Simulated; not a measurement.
Seven cases of atomisation energy with Al to Br (electronic energies, kcal/mol); geometries: B3LYP-D3(BJ)/def2-TZVP. The cases were drawn at random from those of this class that have a high level and all functionals, leaving out states under which another spin lies or may lie. Left out are anions, K, Ca, elements past Kr, ionisation of Li, Na and Mg, pi-pi* triplets of linear molecules and other triplets made from a closed-shell parent. Runs that doubt their state, and full CI more than 15 mEh from coupled cluster, are set aside; a case stays where another high level and all functionals remain. AFQMC serves as high level only in triple zeta or larger, with a steady walk, a bar under 0.8 kcal/mol and agreement with other high levels or trials where they ran; where none ran, an unstable determinant or (outside 3d species) a high T1 diagnostic also bars it, so strongly correlated cases are thinned. No case was kept or dropped by the size of a functional's miss. High levels with a bar over 0.5 kcal/mol are left out too, and the seventh case lies inside the range of the six. Affinities count positive where energy is released, gaps as the second state minus the first. r2SCAN is by the program in def2-TZVPD. High levels: P = CCSD(T)/CBS(cc-pV(Q+d)Z,cc-pV(5+d)Z) + [CCSDT(Q) - CCSD(T)]/cc-pV(T+d)Z + core + X2C; Q = CCSD(T)/CBS(cc-pV(T+d)Z,cc-pV(Q+d)Z) + [CCSDT(Q) - CCSD(T)]/cc-pV(D+d)Z + core + X2C; R = CCSD(T)/CBS(cc-pVQZ,cc-pV5Z) + [CCSDT(Q) - CCSD(T)]/cc-pVTZ + [CCSDTQ - CCSDT(Q)]/cc-pVDZ; S = CCSD(T)/CBS(cc-pVTZ,cc-pVQZ) + [CCSDT(Q) - CCSD(T)]/cc-pVDZ; T = CCSD(T)/CBS(cc-pVTZ,cc-pVQZ) + [CCSDT(Q) - CCSD(T)]/cc-pVTZ + [CCSDTQ - CCSDT(Q)]/cc-pVDZ. UHF or UKS for unpaired electrons; spin-orbit terms are left out. Correlated methods leave the cores frozen (noble-gas shells, and filled d and f shells in the p block). Rows without X2C or -DK are non-relativistic. CBS(X,Y): correlation extrapolated as X^-3, Hartree-Fock from the larger set (Q,5: extrapolated as (X+1)exp(-9√X)). A bracket is a step between two methods taken in the basis named. Functionals run without relativity, which enters their misses. '+ core + X2C': CCSD(T) terms for core correlation (cc-pwCVTZ, 1s frozen past Ne) and scalar relativity (cc-pVTZ-DK). Where a partner has so few electrons that a lower coupled-cluster level is exact, that level stands in. The restricted determinant of H4Si2 ([SiH][SiH3], singlet) is unstable towards broken spin symmetry in at least one set run.

```tsv
case	r2SCAN	level	high level
GaNH4 (SMILES [NH2][GaH2])	392.8	R	394.8
GeNH3F (SMILES [NH2][GeH][F], doublet)	436.4	S	437.7
H3BPO (SMILES OB[PH], doublet)	483.3	Q	479.5
GeH3Se (SMILES [GeH3][Se], doublet)	277.8	T	274.9
Si2H4 (SMILES [SiH3][SiH])	361.9	P	365.6
SiNH5 (SMILES N[SiH3])	511.9	P	517.6
H3GeO (SMILES [GeH2][OH], doublet)	331.7	T	withheld
```

Question: Fit a straight line from r2SCAN to the high level over the first six rows by least squares, predict the seventh, and compare with the calculation.

Answer: Means: r2SCAN 410.68, high level 411.68. Sxx = 36536.9, Sxy = 37040.5, slope 1.0138, intercept -4.67 kcal/mol; residual standard deviation 3.9 kcal/mol. Seventh row: 1.0138·(331.7) -4.67 = 331.6 kcal/mol. The calculation gave 331.3 kcal/mol: the line differs from it by +0.3, r2SCAN itself by +0.4.
